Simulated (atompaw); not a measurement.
**Pseudopotential generation for Si (Z = 14): PAW (atompaw), PBE, scalar-relativistic.**

atompaw 4.2.0.5 was run on this input:

```
Si 14
GGA-PBE scalarrelativistic loggrid 1500 logderivrange -3 5 201
3 3 0 0 0 0
3 1 2
0 0 0
c
c
v
c
v
1
2.65 2.35 2.45 2.65
y
0.25
n
y
3.35
n
custom rrkj vanderbiltortho sinc
2 0 troulliermartins
2.65
1.45
2.65
2.65
PWSCFOUT
UPFDX 0.0125d0 UPFXMIN -7.d0 UPFZMESH 14.d0
END
```

Command:

```bash
atompaw < Si.input > Si.log
```

The program printed (summary file):

```
Completed calculations for Si (AE)

 Exchange-correlation type: GGA, Perdew-Burke-Ernzerhof

 Radial integration grid is logarithmic
 r0 =   5.6515946E-04 h =   7.9122324E-03   n =      1500 rmax =   8.0000000E+01

 Scalar relativistic calculation

 AEatom converged in  30 iterations
   nz     =  14.00
   delta  =       2.219829244324E-17

 All Electron Orbital energies:
  n  l      occupancy      energy
  1  0      2.0000000E+00 -1.3126400E+02
  2  0      2.0000000E+00 -1.0253096E+01
  3  0      2.0000000E+00 -7.9472925E-01
  2  1      6.0000000E+00 -7.0234712E+00
  3  1      2.0000000E+00 -2.9996295E-01

 Total energy
   Total                    :     -579.67368138932579

 ---
 Completed calculations for Si (SC)

 Exchange-correlation type: GGA, Perdew-Burke-Ernzerhof

 Radial integration grid is logarithmic
 r0 =   5.6515946E-04 h =   7.9122324E-03   n =      1500 rmax =   8.0000000E+01

 Scalar relativistic calculation

 SCatom converged in   1 iterations
   nz     =  14.00
   delta  =       1.698419930797E-18

 Valence Electron Orbital energies:
  n  l      occupancy      energy
   3  0      2.0000000E+00 -7.9472925E-01
   3  1      2.0000000E+00 -2.9996295E-01

 Total energy
   Total                    :     -579.67368138938764
   Valence                  :      -46.32758577969085

 PAW parameters:
       lmax =            1
         rc =    2.6632883820277509
        irc =         1070
   rc_shape =    2.3651734662534314
    rc_vloc =    2.4606407831859101
    rc_core =    2.6632883820277509
   Vloc: Norm-conserving Troullier-Martins with l= 2;e=   0.0000E+00
   Projector type: RRKJ pseudization + Vanderbilt ortho.
   Sinc^2 compensation charge shape zeroed at   2.3652E+00

 Number of basis functions     4
 No.   n  nodes  l      Energy         Cp coeff         Occ
  1    3    2    0   -0.7947292E+00 -0.5347484E+01  0.2000000E+01
  2  999    3    0    0.2500000E+00 -0.2640942E+00  0.0000000E+00
  3    3    1    1   -0.2999630E+00  0.5566263E+01  0.2000000E+01
  4  999    2    1    0.3350000E+01  0.1379312E+01  0.0000000E+00

 Eigenvalues of overlap operator (in the basis of projectors):
    1        2.66911714E-03
    2        1.63013098E+00
    3        5.55756541E+00
    4        6.69043568E+01

 Orbital leakage outside PAW augmentation regions
   orb  is_core?  %out_of_sphere
   1 0    T           0.00
   2 0    T           0.00
   3 0    F          24.19
   2 1    T           0.00
   3 1    F          47.04

 Summary of PAW energies
   Total valence energy     :    -46.32759094554073
   Smooth energy            :      1.58194440682917
   One center               :    -47.90953535236990
   Smooth kinetic           :      3.09622536420305
   Vloc energy              :     -1.86710238136705
   Smooth exch-corr         :     -2.63582650504236
   One-center xc            :    -38.66151836226165
```

The run took about 1.4 s on one core of a shared server CPU.
